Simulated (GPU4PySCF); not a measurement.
Zr(Cp)2(Me)2 (C₁₂H₁₆Zr), SMILES [CH3][Zr+2][CH3].c1cc[cH-]c1.c1cc[cH-]c1 (of its parts, which are bonded in the computed structure), neutral, multiplicity 1.

Coordinates come from a ωB97M-D3(BJ)/def2-TZVP optimisation. The multiplicity is an assumed one; no other spin state was optimised. The isomer is the one that the SMILES or the coordinates give; other isomers of the formula were not compared. The def2 effective core potentials stand for the cores of Zr; spin–orbit coupling is left out.

Computed with GPU4PySCF with r2SCAN/def2-TZVPD.

| Property | Value |
|---|---|
| total energy | -513.94130 hartree |
| highest occupied level | -5.87 eV |
| lowest empty level | -1.79 eV |
| orbital gap | 4.08 eV |
| dipole moment | 1.71 D |
| quadrupole, principal values (traceless, Buckingham form, about the centre of nuclear charge) | -5.01, 0.79, 4.21 D·Å |
| mean static polarisability | 169.7 bohr³ (25.15 Å³) |
| polarisability, principal values | 165.9, 166.9, 176.4 bohr³ |
